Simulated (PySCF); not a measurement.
Gas-phase reaction: InCH₃ + NH₃ + C₅H₆ (cyclopentadiene) = In(CH₃)₂NH₂ + 4 CH

Method: PySCF energies plus ideal-gas RRHO corrections (1 bar). † marks an energy on the PBE0/def2-TZVP geometry and frequencies; other levels use their own. Open shells (unrestricted): CH (multiplicity 2); the rest are closed-shell singlets. Spin-orbit splitting is ignored; it lowers the true energy and changes the entropy of CH. B3LYP is the form with VWN-RPA correlation. In: scalar-relativistic def2 core potential, no spin-orbit coupling. InCH₃, In(CH₃)₂NH₂: computed as isolated molecules; such fragments, hydroxides, amides, oligomers or adducts are transient or little studied in the gas. Warning, spin contamination: CH (B3LYP/def2-TZVP†, PBE0/def2-SVP†, PBE0/def2-TZVP, LDA/def2-TZVP†).

PBE0/def2-SVP† gives ΔH°(298 K) = 2321 kJ.

Problem. What do B3LYP/def2-TZVP†, LDA/def2-TZVP†, PBE0/def2-TZVP give?

Solution. B3LYP/def2-TZVP†: 2172 kJ; LDA/def2-TZVP†: 2603 kJ; PBE0/def2-TZVP: 2261 kJ. For scale, ΔH°(298 K) is 2321 kJ at this level, 2192 kJ at ωB97M-V/def2-TZVP†, and runs from 2167 to 2603 kJ over the 12 levels computed.
